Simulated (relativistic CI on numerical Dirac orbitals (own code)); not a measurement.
# Line list: Electric-dipole lines, Cn¹⁰⁺

Calculated at this level of theory: Dirac-Coulomb-Breit CI, KLI orbitals optimised for each configuration, QED by a radiative potential, unscaled Slater integrals (own radial code, finite nucleus).

Configurations in the expansion (outside the closed core [Xe] 4f14 5d10 5f14 6s2): 6p6.6d2, 6p6.6d.7s, 6p6.7s2, 6p6.6d.6f, 6p6.6d.7p, 6p6.7s.7p, 6p5.6d3, 6p6.6f2, 6p6.6f.7s, 6p6.6d.6g, 6p6.7p2, 6p6.5g2, 6p6.6d.7d, 6p6.5g.7s, 6p6.6f.7p. Double excitations out of closed p, d and f shells are left out; levels of such configurations are missing from the list, as are those of other unlisted configurations, and high levels can miss mixing partners.

| λ vac (Å) | Lower | Upper | A (s⁻¹) | gf | Branching (%) |
| --- | --- | --- | --- | --- | --- |
| 114.29 | 6p6.6d2 3F_2 [1] | 6p5.6d3 3D°_1 [191] | 8.06e+11 | 4.74e+00 | 70.9 |
| 116.51 | 6p6.6d2 3F_3 [3] | 6p5.6d3 3D°_2 [199] | 6.89e+11 | 7.01e+00 | 91.8 |
| 117.24 | 6p6.6d2 3P_0 [2] | 6p5.6d3 3D°_1 [191] | 3.27e+11 | 2.02e+00 | 28.7 |
| 119.81 | 6p6.6d2 3F_2 [1] | 6p5.6d3 3F°_2 [166] | 5.75e+11 | 6.18e+00 | 98.3 |
| 121.47 | 6p6.6d2 3F_3 [3] | 6p5.6d3 3G°_4 [182] | 1.62e+11 | 3.23e+00 | 84.9 |
| 122.63 | 6p6.6d2 3F_3 [3] | 6p5.6d3 5G°_3 [179] | 1.59e+11 | 2.52e+00 | 68.4 |
| 122.95 | 6p6.6d2 1G_4 [5] | 6p5.6d3 1H°_5 [185] | 1.92e+11 | 4.78e+00 | 97.1 |
| 175.75 | 6p6.6d2 3F_3 [3] | 6p5.6d3 1G°_4 [133] | 6.00e+10 | 2.50e+00 | 13.6 |
| 182.41 | 6p6.6d2 3P_0 [2] | 6p5.6d3 3D°_1 [116] | 3.19e+11 | 4.77e+00 | 58.4 |
| 182.69 | 6p6.6d2 3F_3 [3] | 6p5.6d3 3F°_3 [120] | 2.72e+11 | 9.52e+00 | 51.4 |
| 183.90 | 6p6.6d2 3F_2 [1] | 6p5.6d3 3G°_3 [99] | 6.04e+11 | 2.15e+01 | 93.0 |
| 185.50 | 6p6.6d2 3F_3 [3] | 6p5.6d3 3G°_4 [118] | 1.74e+11 | 8.08e+00 | 36.1 |
| 185.65 | 6p6.6d2 3P_2 [4] | 6p5.6d3 3D°_2 [121] | 3.63e+11 | 9.37e+00 | 69.2 |
| 186.24 | 6p6.6d2 3P_2 [4] | 6p5.6d3 3F°_3 [120] | 1.31e+11 | 4.78e+00 | 24.8 |
| 186.79 | 6p6.6d2 3P_1 [6] | 6p5.6d3 3P°_1 [122] | 3.29e+11 | 5.16e+00 | 72.6 |
| 187.06 | 6p6.6d2 3P_0 [2] | 6p5.6d3 1P°_1 [107] | 1.41e+11 | 2.23e+00 | 35.3 |
| 188.50 | 6p6.6d2 3F_3 [3] | 6p5.6d3 3D°_2 [112] | 1.54e+11 | 4.10e+00 | 47.9 |
| 188.81 | 6p6.6d2 3F_4 [7] | 6p5.6d3 3D°_3 [137] | 2.85e+11 | 1.07e+01 | 68.9 |
| 188.94 | 6p6.6d2 3P_2 [4] | 6p5.6d3 3D°_3 [119] | 9.67e+10 | 3.62e+00 | 23.5 |
| 189.97 | 6p6.6d2 3F_2 [1] | 6p5.6d3 3F°_2 [92] | 3.99e+11 | 1.08e+01 | 98.7 |
| 190.16 | 6p6.6d2 1G_4 [5] | 6p5.6d3 3D°_3 [119] | 2.85e+11 | 1.08e+01 | 69.2 |
| 190.39 | 6p6.6d2 1G_4 [5] | 6p5.6d3 3G°_4 [118] | 2.84e+11 | 1.39e+01 | 58.9 |
| 191.22 | 6p6.6d2 3F_4 [7] | 6p5.6d3 1G°_4 [133] | 3.51e+11 | 1.73e+01 | 79.5 |
| 192.94 | 6p6.6d2 1G_4 [5] | 6p5.6d3 1H°_5 [114] | 4.79e+11 | 2.94e+01 | 99.2 |
| 193.14 | 6p6.6d2 1S_0 [9] | 6p5.6d3 1P°_1 [141] | 2.40e+11 | 4.03e+00 | 55.3 |
| 193.76 | 6p6.6d2 3P_1 [6] | 6p5.6d3 3D°_2 [112] | 1.13e+11 | 3.18e+00 | 35.2 |
| 196.56 | 6p6.6d2 3F_2 [1] | 6p5.6d3 3D°_1 [87] | 1.62e+11 | 2.81e+00 | 81.1 |
| 196.64 | 6p6.6d2 3F_3 [3] | 6p5.6d3 3D°_2 [100] | 9.15e+10 | 2.65e+00 | 42.6 |
| 197.60 | 6p6.6d2 3P_2 [8] | 6p5.6d3 3D°_3 [128] | 1.53e+11 | 6.28e+00 | 56.1 |
| 198.16 | 6p6.6d2 3F_3 [3] | 6p5.6d3 3F°_4 [98] | 2.02e+11 | 1.07e+01 | 83.8 |
| 198.57 | 6p6.6d2 3P_2 [8] | 6p5.6d3 1D°_2 [126] | 2.38e+11 | 7.05e+00 | 70.0 |
| 202.37 | 6p6.6d2 3P_1 [6] | 6p5.6d3 3D°_2 [100] | 9.36e+10 | 2.87e+00 | 43.6 |
| 202.43 | 6p6.6d2 3P_2 [4] | 6p5.6d3 3D°_3 [97] | 6.79e+10 | 2.92e+00 | 40.2 |
| 209.05 | 6p6.6d2 3F_4 [7] | 6p5.6d3 3G°_5 [110] | 2.78e+11 | 2.00e+01 | 99.8 |
| 213.23 | 6p6.6d.7s 3D_1 [10] | 6p6.6f.7s 3F°_2 [142] | 1.35e+11 | 4.60e+00 | 83.9 |
| 214.25 | 6p6.6d.7p 3F°_2 [14] | 6p6.6f.7p 3G_3 [148] | 1.30e+11 | 6.24e+00 | n/a |
| 214.43 | 6p6.6d.7s 3D_2 [11] | 6p6.6f.7s 3F°_3 [143] | 1.21e+11 | 5.85e+00 | 78.4 |
| 227.40 | 6p6.6d.7s 1D_2 [13] | 6p6.6f.7s 1F°_3 [145] | 1.37e+11 | 7.45e+00 | 79.3 |
| 228.05 | 6p6.6d.7p 3F°_4 [32] | 6p6.6f.7p 3G_5 [189] | 1.18e+11 | 1.01e+01 | n/a |
| 228.87 | 6p6.6d.7p 3P°_2 [16] | 6p6.6f.7p 3D_3 [150] | 1.30e+11 | 7.14e+00 | n/a |
| 230.26 | 6p6.6d.7s 3D_3 [12] | 6p6.6f.7s 3F°_4 [144] | 1.41e+11 | 1.01e+01 | 99.2 |
| 232.06 | 6p6.6d.7p 3F°_3 [17] | 6p6.6f.7p 3G_4 [149] | 1.17e+11 | 8.48e+00 | n/a |
| 368.67 | 6p6.6d.7p 3F°_2 [14] | 6p6.6d.7d 3G_3 [102] | 3.38e+10 | 4.82e+00 | 86.4 |
| 433.26 | 6p6.6d.7s 3D_3 [12] | 6p6.6d.7p 3F°_4 [32] | 1.80e+10 | 4.57e+00 | 48.4 |
| 578.79 | 6p6.6d.7p 3F°_3 [20] | 6p6.6d.7d 3G_4 [115] | 1.64e+10 | 7.41e+00 | 76.3 |

Terms are leading LS components. Brackets give the number of a level in order of energy, since labels repeat. The list gives strong lines, with weight on those to low levels, without lines whose two gauges differ by over a factor of 2.5, among the lowest 200 of 253 levels, so that lines to higher ones, which can be the strongest, are missing. Levels whose partners in the same complex of configurations lie outside the list can be far off, and so can their lines. Rates are taken at the computed energies, electric ones in the length gauge.

At this charge energies of transitions that change n are usually good to better than 1 %, and those within a shell (Δn = 0) to a few per cent. Terms inside the open d or f shell come out 10 to 20 % too wide with unscaled integrals. Levels and lines within the n = 5 or 6 shells can be off by up to 10 % or somewhat more, and those that change n by about 2 %, since core polarisation is missing.

LS names give the leading component of a level, which can be under half, so a name can repeat, a term be missing and a line seem to break the LS rules.

The run behind this needed 3.4 s on one thread of Arm Neoverse N1. The host was shared with other jobs.
